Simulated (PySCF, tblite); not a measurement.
Isomers of C3H7NO2Si, one GFN2-xTB conformer each. Single-point energies are computed at PBE0/pcSseg-1 (PySCF, gas phase, no added dispersion term), electronic only.

```tsv
SMILES	GFN2-xTB relative energy (kcal/mol)
C=NC(=C)O[SiH2]O	23.5
C=NC(=O)CO[SiH3]	44.9
CC(=O)[SiH2]NC=O	55.4
C=C1CO[Si@H](N)O1	0.0
```

Conformers: `[CH2:1]=[N:2][C:3](=[CH2:4])[O:5][SiH2:6][OH:7]` with C1–N2–C3–C4 43°, N2–C3–O5–Si6 -4°, C3–O5–Si6–O7 179°, O5–Si6–O7–H 179°; `[CH2:1]=[N:2][C:3](=[O:4])[CH2:5][O:6][SiH3:7]` with C1–N2–C3–O4 -93°, N2–C3–C5–O6 174°, C3–C5–O6–Si7 -3°; `[CH3:1][C:2](=[O:3])[SiH2:4][NH:5][CH:6]=[O:7]` with C1–C2–Si4–N5 -179°, C2–Si4–N5–C6 179°, Si4–N5–C6–O7 0°; `[CH2:1]=[C:2]1[CH2:3][O:4][Si@H:5]([NH2:6])[O:7]1` with O4–Si5–N6–H -168° and 59°.

Q: What does PBE0/pcSseg-1 give for the same structures?

A: 
```
           SMILES  PBE0/pcSseg-1 E (Eh)  PBE0/pcSseg-1 (kcal/mol)  GFN2-xTB (kcal/mol)  point group
C=C1CO[Si@H](N)O1            -612.76758                       0.0                  0.0           C1
 CC(=O)[SiH2]NC=O            -612.72005                      29.8                 55.4            –
 C=NC(=C)O[SiH2]O            -612.71148                      35.2                 23.5           C1
 C=NC(=O)CO[SiH3]            -612.67523                      57.9                 44.9           C1
```

Both levels put the same isomer lowest; measured from each level's own lowest isomer, the values differ by up to 25.6 kcal/mol (CC(=O)[SiH2]NC=O: 55.4 against 29.8). As drawn, the lowest has an N–H bond and a C=C bond outside aromatic rings, which the highest lacks; the highest has a C=O bond, a C=N bond and a C(=O)–N unit, which the lowest lacks.

Q: Which frontier levels, dipoles and rotational constants go with these structures?

A: 
```
           SMILES  HOMO (eV, PBE0/pcSseg-1)  LUMO (eV)  dipole (D)      A, B, C (MHz)
C=C1CO[Si@H](N)O1                     -6.53       0.79        1.69   4692, 1789, 1457
 CC(=O)[SiH2]NC=O                     -7.16      -1.31        2.22  6033, 1134, 971.3
 C=NC(=C)O[SiH2]O                     -6.57      -1.38        2.26   4959, 1308, 1064
 C=NC(=O)CO[SiH3]                     -7.69      -1.69        5.10   6373, 1220, 1068
```

Q: What happens when harmonic zero-point energies from GFN2-xTB frequencies are added?

A: 
```
           SMILES  ZPE (kcal/mol)  electronic (kcal/mol)  with ZPE (kcal/mol)
C=C1CO[Si@H](N)O1            64.0                    0.0                  0.0
 CC(=O)[SiH2]NC=O            60.8                   29.8                 26.6
 C=NC(=C)O[SiH2]O            60.3                   35.2                 31.5
 C=NC(=O)CO[SiH3]            59.4                   57.9                 53.3
```

The zero-point energies span 4.6 kcal/mol. The order is unchanged.

Wall times with 14 atoms in the input: PBE0/pcSseg-1 NMR shielding in PySCF (4 runs), 21 to 38 s each. They ran on one thread of various Arm Neoverse processors. The times give a sense of scale. The hosts were shared with other jobs.
